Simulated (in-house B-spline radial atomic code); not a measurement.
A calculation on Fm: its settings, and results tabulated from the run. Computed with a radial B-spline atomic code at the basis-set limit: Dirac-Hartree-Fock, average of configuration, Fermi nucleus of rms radius 5.88517 fm, inside a hard spherical wall at 1.67 bohr.

Command:
```bash
python run_scf.py task.json out
```
Settings (nuclear radius in fm, mass in u):
```
Z                100
configuration    [Rn] 5f13 7s1
hamiltonian      dirac
method           hf
spin_polarised   False
nucleus          fermi
rms_radius       5.88517
atomic_mass      257.09511
speed_of_light   137.035999084
wall_radius      1.67
```

Output (hartree, bohr):
```
 radial grid: 56 intervals, B-splines of order 8, outer radius 1.67 bohr

 iter        energy (Eh)    residual
    1      -34808.805673    2.44e+00
    2      -34814.594456    4.44e-01
    3      -34817.429017    7.40e-02
    4      -34817.512727    2.55e-02
    5      -34817.514543    8.53e-03
    6      -34817.515535    2.42e-03
    7      -34817.515605    3.64e-05
    8      -34817.515605    1.20e-06
    9      -34817.515605    4.47e-08

 total energy                    -34817.51560
 kinetic                           45018.5437
 electron-nucleus                 -92618.0263
 electron-electron                 12781.9670

 first-order corrections (not in the total)
   Gaunt                            57.3319
   retardation                      -5.9819
   frequency dependence             -1.5106
   self-energy                      49.2711
   Uehling                         -14.0958
   Wichmann-Kroll                    0.8187

 orbital      occ     eigenvalue          <r>       <r^2>       <1/r>     <1/r^2>     <1/r^3>       r_max    small
 1s1/2      2.000     -5250.4533    0.0120052   0.0002051     143.396     60407.4           -    0.006923  1.55e-01
 2s1/2      2.000     -1016.1091    0.0494646  0.00297547     37.0051     10410.4           -     0.04252  3.72e-02
 2p1/2      2.000      -981.7151    0.0395679  0.00201063     36.9998     3439.13           -     0.02958  3.74e-02
 2p3/2      4.000      -766.6991    0.0509146  0.00316371     25.1056     868.808     47944.2     0.03957  3.05e-02
 3s1/2      2.000      -262.4688     0.129318   0.0193184     13.3194     2498.33           -      0.1206  1.29e-02
 3p1/2      2.000      -246.7085     0.120938    0.017216     13.2287     863.856           -      0.1111  1.29e-02
 3p3/2      4.000      -195.6727     0.141169   0.0232165     10.0805     222.434     12371.7      0.1307  1.09e-02
 3d3/2      4.000      -171.3468      0.12132   0.0172868     9.96205     125.643     2208.68     0.09994  1.07e-02
 3d5/2      6.000      -161.6115     0.127144   0.0188594     9.38586     108.451     1614.44       0.105  1.02e-02
 4s1/2      2.000       -67.9817     0.279352   0.0882516     5.69304     696.043           -      0.2677  4.81e-03
 4p1/2      2.000       -60.6209     0.276595   0.0872359      5.5818     239.117           -      0.2631  4.71e-03
 4p3/2      4.000       -46.6753     0.314348     0.11233     4.53321     63.4252      3422.2      0.2995  3.97e-03
 4d3/2      4.000       -35.1092     0.308722    0.109834     4.34831      34.594     583.653      0.2867  3.73e-03
 4d5/2      6.000       -32.6281      0.31978    0.117614     4.14513     29.9445     414.174       0.297  3.55e-03
 5s1/2      2.000       -12.8200     0.579763    0.376279     2.51262     180.528           -      0.5494  1.57e-03
 5p1/2      2.000        -9.7400     0.601516    0.406997     2.38616     58.8722           -      0.5625  1.45e-03
 5p3/2      4.000        -6.3869     0.685593    0.526832      1.9861     15.5375     791.478      0.6382  1.17e-03
 4f5/2      6.000       -17.4065     0.303675    0.107293     3.89132     18.2591     106.246      0.2486  3.18e-03
 4f7/2      8.000       -16.7316     0.309002    0.110943     3.81515     17.4723     98.3096      0.2531  3.11e-03
 5d3/2      4.000        -1.9101     0.754449    0.638975     1.74934     7.38178     111.027      0.6863  9.36e-04
 5d5/2      6.000        -1.4266     0.778795    0.678543     1.67648     6.38323     77.2685      0.7121  8.80e-04
 6s1/2      2.000         1.5459      1.02993     1.15426     1.33316     60.9133           -         1.1  6.70e-04
 6p1/2      2.000         3.0193      1.03862     1.17962     1.33689     22.7285           -       1.132  7.04e-04
 6p3/2      4.000         4.5380      1.05427     1.22725     1.31522     8.31507      423.05       1.197  7.82e-04
 5f5/2      5.571         3.6932     0.891869    0.879146     1.38462     3.12699     14.2229      0.8511  6.35e-04
 5f7/2      7.429         3.7764      0.90001    0.893729      1.3675     3.01962     13.2055      0.8652  6.24e-04
 7s1/2      1.000        13.2636      1.01538     1.19061     1.58285     102.244           -       1.375  1.31e-03
```

Time taken, with all properties: 0.92 s on 1 thread of Arm Neoverse V2, with other jobs on the host.

For the Dirac Hamiltonian the kinetic term is c α·p + (β - 1)c².
